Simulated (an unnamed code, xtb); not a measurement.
GFN2-xTB against B3LYP (VWN5)-D3(BJ) for C4H6Si, multiplicity 1. Each level is taken at its own relaxed geometries (xtb for GFN2-xTB; the unnamed code for the rest; where no basis is named, def2-TZVP; DFT functionals carry a dispersion term only where D3 is named).

The structure compared is the lowest at B3LYP (VWN5)-D3(BJ) among those that both levels reach and that pass the checks made (modes over 15 cm⁻¹, clear bonding, no singlet with degenerate open orbitals and, where defined, T1 under 0.022 for singlets or 0.03 for open shells and <S²> within 0.1 of the pure value). Its geometry at B3LYP (VWN5)-D3(BJ):

```xyz
11

C     -0.7666     0.7010     0.3091
C      0.4573     0.9723    -0.1413
C      1.3334    -0.1951    -0.5059
Si     0.3340    -1.8070    -0.1812
C     -1.1591    -0.7478     0.4113
H     -1.4589     1.4880     0.5930
H      0.8157     1.9923    -0.2440
H      1.6646    -0.1640    -1.5542
H      2.2722    -0.2142     0.0667
H     -2.0501    -0.9876    -0.1872
H     -1.4425    -1.0379     1.4336
```
Charge 0, spin multiplicity 1.

```
quantity                                                GFN2-xTB  B3LYP (VWN5)-D3(BJ)  GFN2-xTB − B3LYP (VWN5)-D3(BJ)
------------------------------------------------------  --------  -------------------  ------------------------------
C=C1CC1=[SiH2] (Cs) above C1=CC[Si]C1 (C2v) (kcal/mol)      23.1                 38.8                           -15.6
[SiH3]C1=CC=C1 (Cs) above C1=CC[Si]C1 (C2v) (kcal/mol)      35.8                 49.8                           -14.0
C#C/C=[SiH]/C (Cs) above C1=CC[Si]C1 (C2v) (kcal/mol)       27.2                 20.4                            +6.9
C=C[SiH]1C=C1 (Cs) above C1=CC[Si]C1 (C2v) (kcal/mol)       46.1                 13.2                           +32.9
[SiH2]=CC1=CC1 (Cs) above C1=CC[Si]C1 (C2v) (kcal/mol)      34.4                 48.5                           -14.1
shortest C–C bond (Å)                                      1.322                1.332                          -0.010
longest C–C bond (Å)                                       1.499                1.504                          -0.005
mean C–H bond (Å)                                          1.090                1.095                          -0.005
mean C–Si bond (Å)                                         1.940                1.924                          +0.016
highest mode (cm⁻¹)                                         3059                 3153                             -94
harmonic zero-point energy (kcal/mol)                      53.46                53.39                           +0.07
```

From some starts the two end differently, for example:
- C=C[C@H]1[C][SiH2]1: GFN2-xTB gives C=CC=C=[SiH2] (Cs minimum); B3LYP (VWN5)-D3(BJ) gives C1[C@H]2[C@@H]3[SiH2][C@@]123 (C1 minimum, +55.6 kcal/mol above the structure compared).

Energy differences are electronic, without zero-point terms. The ab initio and DFT runs are restricted. Only some starts were tried; other isomers or loose complexes may lie lower. Modes are matched by rank, not by symmetry. 

B3LYP (VWN5)-D3(BJ) is itself an approximate functional, so these are differences between two approximations. Differences are taken before rounding.
Bonds are judged by distance (1.2 times the sum of covalent radii, 1.32 for bridging hydrogen, 1.5 where pieces are held stiffly; atoms across a flat four-ring of two O, N, S or halogen bridges, and doubly bridged s-block atoms, are not joined).
